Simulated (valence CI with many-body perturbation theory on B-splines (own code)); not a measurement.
## Cf84+: key properties

Method: valence CI with perturbative core correlation (CI+MBPT): four valence electrons over a frozen Dirac-Fock core [Ne], radial functions for each j: 11 s, 11 p, 9 d, 7 f, 5 g, 2 h, 1 i, with the one-electron correlation potential Σ1 (screened to all orders), the two-electron term Σ2, the three-electron term Σ3, Breit, model QED; selected single and double excitations, second order for the rest (own B-spline code, finite nucleus).

The last digits are not significant, and no measured levels were compared; by estimate large intervals hold to a few tenths of a per cent, small ones and those within an open d or f shell to about a per cent.

Levels are named by their leading jj configuration (3d3/2^4 stands for four electrons in 3d with j = 3/2), which in mixed levels can hold well under half, so a name can repeat and another be missing.

Rates and lifetimes use the calculated energies. Strong lines usually hold to 10 to 20 %, long lifetimes can be off by a factor of two.

(1) What is the ground level?

(2) What is the ionisation energy?

(3) What are the static dipole polarisabilities of the lowest levels?

(4) Where does the other parity begin?

(5) How well does LS coupling describe the low levels?

## Answers

(1) (3s^2 3p1/2^2) J=0, composition 67 % 3s2 3p2 3P + 32 % 3s2 3p2 1S.

(2) 13450 eV; NIST lists 13450 ± 200 eV (theoretical).

(3) (3s^2 3p1/2^2) J=0 0.000393 bohr³, of which the core gives 1.18e-05.

(4) At (3s 3p1/2^2 3p3/2) J=2, 1703.9 eV.

(5) Among the lowest 20 levels the leading LS term, summed over configurations, holds 58 % on average. For single configurations the figures are 54 % in LS and 91 % in jj coupling. Terms mix most in the J = 2 level at 2365.7 eV, where the leading one holds 26 %.

Time and hardware: the calculation behind this took 3.1 min of wall time on one thread of Intel Xeon 6975P-C (Granite Rapids). The host was shared with other jobs, which can slow a run.
